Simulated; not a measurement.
Reaction (redistribution): `[SiH3][SnH2][SiH3]` + `C[O][Sc]([Cl])[O][SiH3]` → `[SiH3][O][Sc]([Cl])[O][SiH3]` + `[CH3][SnH2][SiH3]`

Gas-phase electronic energies from the program, PBE0-D4/def2-TZVP geometries. CCSD(T)/CBS is the MP2 limit (def2-TZVPP, def2-QZVPP) plus CCSD(T) − MP2 in def2-TZVPP, frozen cores. DFT in def2-TZVPP. Elements past krypton have def2 core potentials. For Sc, Sn outer-core shells are correlated without core-valence functions, which leaves a few kJ/mol of doubt a bond. Scalar relativity is left out up to krypton. One conformer a species, not always the lowest.

```json
{"level": "revPBE", "ΔE (kJ/mol)": "-122.6"}
{"level": "MP2/def2-TZVPP", "ΔE (kJ/mol)": "-161.3"}
{"level": "SCS-MP2/def2-TZVPP", "ΔE (kJ/mol)": "-161.0"}
{"level": "SCS-MP2/def2-QZVPP", "ΔE (kJ/mol)": "-162.7"}
```

Problem. What does CCSD(T)/CBS give? (Best estimate.)

Solution. Computed: -153.4 kJ/mol. The listed levels differ from it by 30.8, -7.9, -7.6, -9.3 kJ/mol.

Largest T1 diagnostic among the species: 0.015.

From BLYP to BHLYP (50 % exact exchange), in def2-TZVPP and without D4, ΔE moves by −16.1 kJ/mol. At CCSD(T), def2-SVP lies +31.2 kJ/mol from the extrapolated value and def2-TZVPP +1.4 kJ/mol.

CCSD(T)/CBS has its own doubt, a few kJ/mol and more with outer-core shells, so smaller differences from it don't rank the levels.

Wall times of runs on species here (11 to 12 atoms): CCSD(T)/def2-SVP single point (4 runs), 2.6 to 17 s each on 2 to 4 threads, plus one NVIDIA H100 GPU for 2 of the runs; PBE0-D4/def2-TZVP vibrational analysis (4 runs), 85 s to 4.3 min each on 2 to 4 threads, plus one NVIDIA H100 GPU for 2 of the runs. The processor was AMD EPYC 7R13 (where recorded). Some hosts and some GPUs were shared, and the program was a development build.
